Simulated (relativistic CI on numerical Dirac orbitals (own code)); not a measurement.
Radial Dirac CI calculation of Ag XV.

Command:

```sh
python run_levels.py task.json out
```

Input:

```
atom Ag  Z=47  charge=14  electrons=33
nucleus A=107  rms_radius_fm=4.5454
hamiltonian dirac-coulomb  breit=on  qed=on  c_scale=1
orbitals kli  potential=per-configuration
slater_scale 0.5
correlation none
mixing on
grid step=0.0125 r_max=9.9
scf mixing=0.05 start=green max_iterations=150 tolerance=2e-08 node_fill=0.05
configurations
  [Ar] 3d10 4s2 4p3
  [Ar] 3d10 4s 4p4
  [Ar] 3d10 4p5
  [Ar] 3d10 4s2 4p2 4d
  [Ar] 3d10 4s2 4p 4d2
end
```

Output:

```
SCF 1: [Ar] 3d10 4s2 4p3
 iter      energy (Ha)   residual   last orbital (Ha)
    1     -5170.521818   4.58e+00    -20.78007
    2     -5179.269687   4.31e+00    -20.17975
    3     -5244.581568   4.05e-01    -12.92652
    4     -5245.476343   1.69e-01    -13.41967
    5     -5245.568868   1.35e-02    -12.70958
    6     -5245.569515   7.73e-03    -12.75241
    7     -5245.570013   6.39e-04    -12.73886
    8     -5245.570025   5.96e-04    -12.74049
    9     -5245.570020   2.90e-05    -12.74123
   10     -5245.570019   1.84e-05    -12.74133
   11     -5245.570019   5.80e-07    -12.74131
   12     -5245.570019   7.62e-09    -12.74131
SCF 2: [Ar] 3d10 4s 4p4
 iter      energy (Ha)   residual   last orbital (Ha)
    1     -5168.451036   4.59e+00    -20.78007
    2     -5177.260824   4.32e+00    -20.17485
    3     -5242.920793   4.05e-01    -12.86686
    4     -5243.814618   1.68e-01    -13.36028
    5     -5243.907514   1.46e-02    -12.65247
    6     -5243.908317   7.21e-03    -12.69729
    7     -5243.908759   6.16e-04    -12.68413
    8     -5243.908769   5.57e-04    -12.68597
    9     -5243.908765   3.57e-05    -12.68666
   10     -5243.908764   1.87e-05    -12.68677
   11     -5243.908764   1.24e-06    -12.68675
   12     -5243.908764   3.65e-09    -12.68675
SCF 3: [Ar] 3d10 4p5
 iter      energy (Ha)   residual   last orbital (Ha)
    1     -5166.124655   4.60e+00    -20.78007
    2     -5175.001715   4.33e+00    -20.16997
    3     -5241.056670   4.07e-01    -12.81905
    4     -5241.945394   1.84e-01    -13.34068
    5     -5242.045568   1.42e-02    -12.60106
    6     -5242.046369   5.91e-03    -12.64269
    7     -5242.046785   5.67e-04    -12.63130
    8     -5242.046791   4.51e-04    -12.63314
    9     -5242.046788   4.09e-05    -12.63364
   10     -5242.046787   1.78e-05    -12.63375
   11     -5242.046787   2.19e-06    -12.63374
   12     -5242.046787   4.59e-09    -12.63373
SCF 4: [Ar] 3d10 4s2 4p2 4d
 iter      energy (Ha)   residual   last orbital (Ha)
    1     -5167.366445   4.59e+00    -18.42153
    2     -5176.218739   4.32e+00    -17.78614
    3     -5242.097587   4.12e-01    -10.50381
    4     -5243.010964   1.95e-01    -11.01226
    5     -5243.115864   1.25e-02    -10.33465
    6     -5243.116473   7.62e-03    -10.37028
    7     -5243.116953   5.86e-04    -10.35767
    8     -5243.116958   5.59e-04    -10.35918
    9     -5243.116954   2.80e-05    -10.35980
   10     -5243.116954   2.05e-05    -10.35989
   11     -5243.116954   1.39e-06    -10.35987
   12     -5243.116954   7.52e-09    -10.35986
SCF 5: [Ar] 3d10 4s2 4p 4d2
 iter      energy (Ha)   residual   last orbital (Ha)
    1     -5164.136343   4.60e+00    -18.42153
    2     -5173.094975   4.33e+00    -17.78296
    3     -5239.601218   4.10e-01    -10.48704
    4     -5240.490463   2.04e-01    -11.01201
    5     -5240.604548   1.09e-02    -10.33246
    6     -5240.605149   6.49e-03    -10.36484
    7     -5240.605534   5.12e-04    -10.35384
    8     -5240.605535   4.99e-04    -10.35507
    9     -5240.605533   3.09e-05    -10.35568
   10     -5240.605533   1.92e-05    -10.35576
   11     -5240.605533   1.96e-06    -10.35574
   12     -5240.605533   8.29e-09    -10.35574
orbital energies (Ha): 3s -37.4904  3p1/2 -33.6420  3p3/2 -32.4847  3d3/2 -25.7173  3d5/2 -25.4820  4s -14.3631  4p1/2 -13.0061  4p3/2 -12.7413
configuration averages (Ha): Dirac-Coulomb, Breit, QED
  4s2 4p3                      -5245.570019    3.550890    2.386616
  4s 4p4                       -5243.908764    3.552046    2.381153
  4p5                          -5242.046787    3.553213    2.375690
  4s2 4p2 4d                   -5243.116954    3.544969    2.386352
  4s2 4p 4d2                   -5240.605533    3.539067    2.386086
levels: no., configuration, term, J, E (cm-1), weight
   1 4s2 4p3                4S*  3/2              0.0  0.41
   2 4s2 4p3                2D*  3/2          46795.9  0.50
   3 4s2 4p3                2D*  5/2          58015.9  1.00
   4 4s2 4p3                2P*  1/2          69417.0  1.00
   5 4s2 4p3                2P*  3/2         117037.8  0.58
   6 4s 4p4                 4P   5/2         354386.4  0.84
   7 4s 4p4                 4P   1/2         383030.1  0.61
   8 4s 4p4                 4P   3/2         383114.3  0.63
   9 4s 4p4                 2D   3/2         417015.7  0.52
  10 4s 4p4                 2D   5/2         430321.0  0.81
  11 4s 4p4                 2P   1/2         450021.2  0.38
  12 4s 4p4                 2P   3/2         460916.5  0.69
  13 4s2 4p2 4d             4F   3/2         506134.5  0.54
  14 4s 4p4                 2P   1/2         509017.9  0.50
lowest total energy -5239.904205 Ha
end: converged
```

Against the reference input this run has: SCF mixing 0.05, Slater scale 0.5. The reference run ends at -5239.967483 Ha with Breit and QED terms.
